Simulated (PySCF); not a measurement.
Al2(mu-Br)2(H)4 (Al₂Br₂H₄), SMILES [AlH2][Br].[Br][AlH2] (of the two monomers; the molecule is their bridged dimer), neutral, multiplicity 1.

Coordinates come from a B3LYP-D3(BJ)/def2-SVP optimisation. The isomer is the one that the SMILES or the coordinates give; other isomers of the formula were not compared.

Computed with CAM-B3LYP/def2-TZVP (PySCF).

Symmetry labels are those of the subgroup C2v that the program uses (full group C2v).

Computed valence orbital energies around the gap with their symmetry:
| orbital | symmetry | energy (eV) |
|---|---|---|
| HOMO−7 | A2 | -11.99 |
| HOMO−6 | A1 | -11.68 |
| HOMO−5 | A1 | -11.58 |
| HOMO−4 | B2 | -10.92 |
| HOMO−3 | B2 | -10.64 |
| HOMO−2 | B1 | -10.54 |
| HOMO−1 | B1 | -10.36 |
| HOMO | A1 | -9.62 |
| LUMO | B2 | -0.10 |
| LUMO+1 | B1 | 0.50 |
| LUMO+2 | A1 | 0.98 |
| LUMO+3 | A2 | 1.40 |
